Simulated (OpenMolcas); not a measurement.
Cm4+: effect of the basis set

```yaml
Program: OpenMolcas
Method: "MS-CASPT2, IPEA 0.25 Eh, imaginary shift 0.1 Eh (closed shells correlated: 6s 6p)"
Active_space: 6 electrons in 7 orbitals (5f)
State_averaging: 2S+1 = 7 even, 7 roots; 2S+1 = 5 even, 140 roots (105 in the spin-orbit step); 2S+1 = 3 even, 259 roots kept (CI in the orbitals of an earlier block, 141 in the spin-orbit step); 2S+1 = 1 even, 232 roots kept (CI in the orbitals of an earlier block, 47 in the spin-orbit step)
Spin-orbit_coupling: RASSI with atomic mean-field integrals over the reference wave functions, term energies averaged over their components
```

A. ANO-RCC-VDZP [8s7p5d3f1g], DKH2, point nucleus; CASPT2 step about 120 core-seconds
B. ANO-RCC-VTZP [9s8p6d4f2g1h], DKH2, point nucleus; CASPT2 step of the order of 7 core-minutes
C. ANO-RCC-VQZP [10s9p7d5f3g2h], DKH2, point nucleus; CASPT2 step about 8 core-minutes

Energies in eV above 5f⁶ ⁷F₁.

| Level | A | B | C |
| --- | --- | --- | --- |
| 5f⁶ ⁷F₁ [61 %] | 0.0000 | 0.0000 | 0.0000 |
| 5f⁶ ⁷F₂ | 0.476 | 0.467 | 0.471 |
| 5f⁶ ⁷F₃ | 0.862 | 0.846 | 0.851 |
| 5f⁶ ⁷F₄ | 1.194 | 1.172 | 1.176 |
| 5f⁶ ⁷F₅ | 1.465 | 1.438 | 1.442 |
| 5f⁶ ⁷F₆ [69 %] | 1.633 | 1.605 | 1.605 |
| 5f⁶ ⁵D₂(1) [67 %] | 3.019 | 2.961 | 2.947 |
| 5f⁶ ⁵G₂(1) [60 %] | 3.388 | 3.328 | 3.306 |
| 5f⁶ ⁵L₇ [55 %] | 3.616 | 3.563 | 3.545 |
| 5f⁶ ⁵D₃(1) [67 %] | 3.694 | 3.624 | 3.608 |

A puts 5f⁶ ⁷F₀ [41 %] lowest. B puts 5f⁶ ⁷F₀ [41 %] lowest. C puts 5f⁶ ⁷F₀ [41 %] lowest.

Among A to C the level of the table that moves most is 5f⁶ ⁵D₃(1) [67 %], by 700 cm-1 (lowest in C, highest in A). Moves below CASPT2's spread within the term are not significant.

CASPT2 does not keep the components of a term degenerate, so their means are used; among the terms shown or strongly mixed into the levels shown the widest spread is 220 cm-1 (5f⁶ ³K(1), B). Blocks of more than 70 roots (2S+1 = 5 even, 3 even) ran without multistate coupling. High states are left out of the spin-orbit mixing, so the order of close 5f levels may be wrong. The basis is small and was not contracted for so high a charge (holds for A). Only configurations of the active space appear. The table leaves out levels that lie high or whose names do not pair safely across all columns.

A share in square brackets marks a mixed level and gives the weight of the term that names it, the lowest over the columns. A number in round brackets counts repeated terms of one configuration in the order of the reference energies.
